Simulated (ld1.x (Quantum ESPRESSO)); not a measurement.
Cm (Z = 96), TM: configuration errors across variants

```json
{
  "Element": "curium (Cm)",
  "Generator": "ld1.x (Quantum ESPRESSO) 7.5",
  "Type": "norm-conserving Troullier–Martins (Kleinman–Bylander form)",
  "Functional": "LDA (PZ)",
  "Relativity": "scalar-relativistic",
  "Frozen core": "[Xe] 4f14 5d10 6s2",
  "Valence charge": "16",
  "Reference configuration": "5f7 6p6 6d1 7s1.5 7p0.5",
  "Partial waves": "7s (bound): rc 2.45 bohr; 6p (bound): rc 2.60 bohr; 5f (bound): rc 1.65 bohr; 6d (bound): rc 2.35 bohr",
  "Local potential": "the d channel",
  "Core correction": "none"
}
```

Occupied shells without a wave of their own: 7p. They enter only through the test configuration that unscreens the potential.

All-electron excitation energies from the reference (eV): (1) 5f7 6p6 6d1 7s1 7p0 5.593; (2) 5f7 6p6 6d1 7s0 7p0 18.740; (3) 5f7 6p6 6d0 7s2 7p0 3.627; (4) 5f7 6p6 6d0 7s0 7p0 37.734.

On the changes marked as counting shells twice: ld1.x takes every shell without a wave as core, so the model core holds the marked electrons as well and exchange and correlation see them twice. This cancels in the reference configuration, but the file is broken for other ones, and its errors say nothing about a proper core correction.

Tests that are not counted but printed errors over 1 eV. “base”: 5f7 6p6 6d1 7s2 7p0 (pseudo-atom not self-consistent, printed error -1947 eV); 5f8 6p6 6d0 7s1 7p0 (solver errors, printed error -1935 eV); 3 more. “core correction a·sin(br)/r model core inside 0.74 bohr (7p counted twice)”: 5f7 6p6 6d1 7s2 7p0 (solver errors, printed error -1988 eV); 5f7 6p6 6d1.5 7s1.5 7p0 (solver errors, printed error -1776 eV); 2 more. “core correction a·sin(br)/r model core inside 1.06 bohr (7p counted twice)”: 5f7 6p6 6d1 7s2 7p0 (solver errors, printed error -1971 eV); 5f7 6p6 6d1 7s2 7p0 (spin-polarised) (solver errors, printed error -1911 eV); 3 more. “core correction a·sin(br)/r model core inside 1.66 bohr (7p counted twice)”: 5f7 6p6 6d1.5 7s1.5 7p0 (pseudo-atom not self-consistent, printed error -1969 eV); 5f7 6p6 6d1 7s2 7p0 (solver errors, printed error -1963 eV); 3 more. “core correction a·sin(br)/r model core inside 2.00 bohr (7p counted twice)”: 5f7 6p6 6d1 7s2 7p0 (solver errors, printed error -1964 eV); 5f7 6p6 6d1.5 7s1.5 7p0 (pseudo-atom not self-consistent, printed error -1958 eV); 2 more.

A true bound ghost makes a file unfit for plane-wave use even where its test errors are small: the radial tests pick states by their node count and pass the ghost by. Where a test does run into it, the solver fails or the error is huge.

Errors AE − PS in meV (a dash: test not solved or not reliable):

```tsv
change	(1)	(2)	(3)	(4)	bound ghosts
base	-66	-77	-169	-110	s
core correction a·sin(br)/r model core inside 0.74 bohr (7p counted twice)	-129	-284	-218	-461	s
core correction a·sin(br)/r model core inside 1.06 bohr (7p counted twice)	-129	-284	-218	-461	s
core correction a·sin(br)/r model core inside 1.66 bohr (7p counted twice)	-128	-283	-218	-460	s
core correction a·sin(br)/r model core inside 2.00 bohr (7p counted twice)	-128	-283	-217	-459	s
```

(1) Give the same row for: core correction a·sin(br)/r model core inside 1.38 bohr (7p counted twice).

Answers

(1) -129, -284, -218, -461; bound ghosts: s. Not counted: 5f7 6p6 6d1 7s2 7p0 (solver errors, printed error -1973 eV); 5f7 6p6 6d1.5 7s1.5 7p0 (solver errors, printed error -1770 eV); 2 more. ld1.x takes every shell without a wave as core, so the model core holds the 7p electrons as well and exchange and correlation see them twice. This cancels in the reference configuration, but the file is broken for other ones, and its errors say nothing about a proper core correction.

Timing: 6 timed runs behind this needed 3.7 to 7.5 s of wall time each (median 5 s), on one thread (processor not recorded).
